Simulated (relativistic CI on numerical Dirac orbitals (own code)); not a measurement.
Radial Dirac CI calculation of Fm III.

Command:

```sh
python run_levels.py task.json out
```

Input:

```
atom Fm  Z=100  charge=2  electrons=98
nucleus A=257  rms_radius_fm=5.8852
hamiltonian dirac-coulomb  breit=on  qed=on  c_scale=2
orbitals kli  potential=per-configuration
slater_scale 1
correlation none
mixing on
grid step=0.0125 r_max=107.9
scf mixing=0.4 start=green max_iterations=30 tolerance=1e-05 node_fill=0.05
configurations
  [Rn] 5f12
  [Rn] 5f11 7s
end
```

Output:

```
SCF 1: [Rn] 5f12
 iter      energy (Ha)   residual   last orbital (Ha)
    1    -31954.928531   2.38e+00     -2.94405
    2    -31981.614994   5.68e-01     -1.84322
    3    -31982.744087   2.38e-01     -1.63251
    4    -31982.935299   1.35e-01     -1.63552
    5    -31982.962619   9.82e-03     -1.59914
    6    -31982.965487   5.35e-03     -1.60630
    7    -31982.963639   1.60e-03     -1.60830
    8    -31982.963867   1.22e-04     -1.60901
    9    -31982.963944   1.66e-04     -1.60904
   10    -31982.963908   4.01e-06     -1.60901
SCF 2: [Rn] 5f11 7s
 iter      energy (Ha)   residual   last orbital (Ha)
    1    -31957.736806   2.26e+00     -0.96983
    2    -31981.117904   5.82e-01     -0.72892
    3    -31982.321211   2.26e-01     -0.66446
    4    -31982.491927   1.17e-01     -0.65215
    5    -31982.509427   1.67e-02     -0.64342
    6    -31982.505401   1.00e-02     -0.64104
    7    -31982.507155   2.40e-03     -0.64143
    8    -31982.507789   7.26e-04     -0.64155
    9    -31982.507675   3.49e-05     -0.64148
   10    -31982.507665   2.17e-05     -0.64147
   11    -31982.507669   7.52e-07     -0.64147
orbital energies (Ha): 5p3/2 -9.9965  5d3/2 -5.9883  5d5/2 -5.8636  6s -2.3415  6p1/2 -1.6962  6p3/2 -1.6090  5f5/2 -1.2312  5f7/2 -1.2109
configuration averages (Ha): Dirac-Coulomb, Breit, QED
  5f12                        -31982.963908   11.136921   17.403245
  5f11 7s                     -31982.507669   11.138197   17.404364
levels: no., configuration, term, J, E (cm-1), weight
   1 5f12                   3H   6                0.0  1.00
   2 5f12                   3H   5             3712.0  1.00
   3 5f12                   3H   4             4874.2  0.39
   4 5f12                   3F   4             6866.0  0.51
   5 5f12                   3F   3             9434.0  1.00
   6 5f12                   3F   2            10556.1  0.95
   7 5f12                   1G   4            12047.0  0.72
   8 5f12                   1D   2            23209.7  0.79
   9 5f12                   1I   6            27959.1  1.00
  10 5f12                   3P   2            30244.9  0.84
  11 5f12                   3P   1            30385.1  1.00
  12 5f12                   3P   0            30448.0  0.98
  13 5f12                   1S   0            64914.1  0.98
  14 5f11 7s                5I*  8            81944.4  0.99
lowest total energy -31954.483374 Ha
end: converged
```

Against the reference input this run has: speed of light × 2, SCF tolerance 1e-05, iteration limit 30. The reference run ends at -34775.171236 Ha with Breit and QED terms. With a changed speed of light or nuclear radius the levels are not those of the real ion, and the QED model is not rescaled.

With so few configurations and no correlation, terms lie too far apart (by 10 to 50 % or more near neutrality), their order can be wrong, and levels of other configurations are missing. Terms and fine structure of an open d or f shell near neutrality can be off by tens of per cent either way. Levels that differ in their count of f electrons can be misplaced by tens of thousands of cm⁻¹.

Run time about 0.27 s of CPU on one thread of Neoverse-V2 (shared host).
